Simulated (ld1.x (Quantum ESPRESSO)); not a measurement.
uranium (U): variants of one PAW potential

Base potential:

ld1.x (Quantum ESPRESSO) 7.5 input, shortened:

```
&input
   title='U', zed=92., rel=1, dft='REVPBE', iswitch=3,
   config='[Rn] 5f3 6d0 7s0 7p0'
 /
 &inputp
   pseudotype=3, lpaw=.true., tm=.true., lloc=-1, rcloc=1.65,
   nlcc=.true., new_core_ps=.true., rcore=0.85,
   which_augfun='PSQ', rmatch_augfun=1.15
 /
8
6S  1  0   2.00   0.00  1.85  2.15  0.0
7S  2  0   0.00   0.00  1.85  2.15  0.0
6P  2  1   6.00   0.00  2.45  2.80  0.0
7P  3  1   0.00   0.00  2.45  2.80  0.0
6D  3  2   0.00   0.00  1.90  2.40  0.0
6D  3  2   0.00  -1.30  1.90  2.40  0.0
5F  4  3   3.00   0.00  1.30  1.50  0.0
5F  4  3   0.00  -0.55  1.30  1.50  0.0
 &test
   configts(1)='5f3 6s2 6p6 6d0 7s0 7p0'
 /
```

Cutoffs, loose and tight: the cutoffs (Ry, on a coarse ladder) from which the occupation-weighted sum of valence levels, in a spherical-Bessel basis at the reference potential, stays within 10 and 1 mRy of its value at 400 Ry. They do not see the model core or the augmentation charge, which bear on the density cutoff. Test errors are all-electron minus pseudo excitation energies from the reference, over the configurations 5f3 6s2 6p6 6d1 7s2 7p0; 5f3 6s2 6p6 6d1 7s1 7p0; 5f3 6s2 6p6 6d1 7s0 7p0; 5f2 6s2 6p6 6d2 7s1 7p0; 5f4 6s2 6p6 6d1 7s0 7p0; 5f3 6s2 6p6 6d0 7s2 7p1; 5f4 6s2 6p6 6d0 7s2 7p0. A dash means not determined; rows that change the core or the reference have their own tests. The largest error is taken over the tests solved by every variant that gives reliable tests at all: 5f3 6s2 6p6 6d1 7s0 7p0; 5f3 6s2 6p6 6d1 7s1 7p0; 5f3 6s2 6p6 6d1 7s2 7p0.

A true bound ghost makes a file unfit for plane-wave use even where its test errors are small: the radial tests pick states by their node count and pass the ghost by. Where a test does run into it, the solver fails or the error is huge.

Cutoffs are not given where the Bessel-basis levels miss the radial ones by over 6 mRy, ghosts where they miss by over 20 mRy; a channel whose overlap is not positive is not tested.

A file whose overlap is not positive is unfit for use, and its test errors describe a broken file.

| change | outcome | cutoff, loose | cutoff, tight | bound ghosts | largest test error (meV) |
| --- | --- | --- | --- | --- | --- |
| base | generated, overlap not positive | – | – | s (p not tested, overlap not positive) | +17 |
| core correction Bessel-smoothed model core inside 0.82 bohr | generated, overlap not positive | – | – | s (p not tested, overlap not positive) | +17 |
| waves 6p (bound): rcut 2.45, rcutus 3.52 bohr; 7p (bound): rcut 2.45, rcutus 3.52 bohr | generated | 60 Ry | 100 Ry | s | +18 |
| waves 6s (bound): rcut 1.85, rcutus 3.10 bohr; 7s (bound): rcut 1.85, rcutus 3.10 bohr | generated, overlap not positive | – | – | s (p not tested, overlap not positive) | test run stopped at test 1 of 7 (negative rho) |
| local potential all-electron potential smoothed inside 1.35 bohr (lloc = -1) | generated, overlap not positive | – | – | s (p not tested, overlap not positive) | -15 |
| functional PBE | generated, overlap not positive | – | – | s (p not tested, overlap not positive) | +17 |
| wave 6d channel at -1.3 Ry: rcut 1.90, rcutus 2.40 bohr becomes 6d channel at 0.13 Ry: rcut 1.90, rcutus 2.40 bohr | generated, overlap not positive | – | – | s (p not tested, overlap not positive) | +17 |
| core [Rn], valence charge 6; reference 5f4 6d0 7s2 7p0; waves now 7s (bound): rcut 3.40, rcutus 3.60 bohr; 7s channel at 1 Ry: rcut 3.40, rcutus 3.60 bohr; 7p (bound): rcut 3.90, rcutus 4.75 bohr; 7p channel at 1 Ry: rcut 3.90, rcutus 4.75 bohr; 6d (bound): rcut 2.45, rcutus 3.35 bohr; 6d channel at -1.3 Ry: rcut 2.45, rcutus 3.35 bohr; 5f (bound): rcut 1.45, rcutus 1.80 bohr; 5f channel at -0.55 Ry: rcut 1.45, rcutus 1.80 bohr; local potential all-electron potential smoothed inside 3.30 bohr (lloc = -1); core correction a·sin(br)/r model core inside 1.20 bohr; augmentation PSQ, radius 1.25 bohr | failed: new_paw_hamiltonian: negative rho | – | – | – | – |

(1) What comes out with this change to the base: local potential all-electron potential smoothed inside 1.80 bohr (lloc = -1)?

(2) What comes out with this change to the base: waves 6d (bound): rcut 1.40, rcutus 1.48 bohr; 6d channel at -1.3 Ry: rcut 1.40, rcutus 1.48 bohr?

(3) What comes out with this change to the base: waves 5f (bound): rcut 0.96, rcutus 1.02 bohr; 5f channel at -0.55 Ry: rcut 0.96, rcutus 1.02 bohr?

## Answers

(1) outcome: generated, overlap not positive; bound ghosts: not determined (overlap not positive); largest test error (meV): +21. A file whose overlap is not positive is unfit for use, and its test errors describe a broken file.

(2) outcome: generated, overlap not positive; bound ghosts: d, s (p not tested, overlap not positive); largest test error (meV): test run stopped at test 1 of 7 (negative rho). A file whose overlap is not positive is unfit for use, and its test errors describe a broken file.

(3) outcome: failed: run_pseudo: Errors in PS-KS equation. Cause: the pseudo-atom solver did not find the valence states with the expected number of nodes, which is the usual sign of a ghost state.

Run times: 11 timed runs behind this (2 unconverged or failed) lasted 0.24 to 3.9 s of wall time each (median 2.8 s), on one thread (processor not recorded).
